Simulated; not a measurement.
Consider the ligand exchange at the Si–C bond: `C=COC(=O)[SiH3]` + `N=C(O)F` → `N=C(F)O[SiH3]` + `C=COC=O`.

Isolated molecules relaxed with PBE0-D4/def2-TZVP; ΔE leaves out vibrations. CCSD(T)/CBS adds triple-zeta CCSD(T) − MP2 to the extrapolated MP2 energy (def2 sets, frozen cores). Functionals use def2-TZVPP. B3LYP here is the variant with VWN-RPA as its local correlation; programs differ in this. One conformer a species, not always the lowest.

```json
{"level": "PBE0-D4", "ΔE (eV)": "-0.61"}
{"level": "B2PLYP", "ΔE (eV)": "-0.71"}
{"level": "B3LYP", "ΔE (eV)": "-0.67"}
{"level": "HF/CBS(def2)", "ΔE (eV)": "-0.88"}
```

Q: What does CCSD(T)/CBS give? (Best estimate.)

A: The calculation gave: -0.71 eV. The listed levels differ from it by 0.10, 0.00, 0.04, -0.17 eV.

Largest T1 diagnostic among the species: 0.016.

From PBE to PBE0 (25 % exact exchange), in def2-TZVPP and without D4, ΔE moves by −0.08 eV. In def2-TZVPP, CCSD(T) changes the Hartree–Fock value by +0.15 eV (the triples alone add +0.03 eV) and MP2 changes it by +0.12 eV.

CCSD(T)/CBS has its own doubt, a few kJ/mol and more with outer-core shells, so smaller differences from it don't rank the levels.

Wall-clock times of runs on species here (6 to 12 atoms): PBE0-D4/def2-TZVPP single point (4 runs), 1.2 to 7.5 s each; CCSD(T)/def2-TZVPP single point (4 runs), 21 s to 5.1 min each. They ran on 2 to 4 threads of various Arm Neoverse and Intel Xeon processors. The hosts were shared, so the times are rough. The program was a development build.
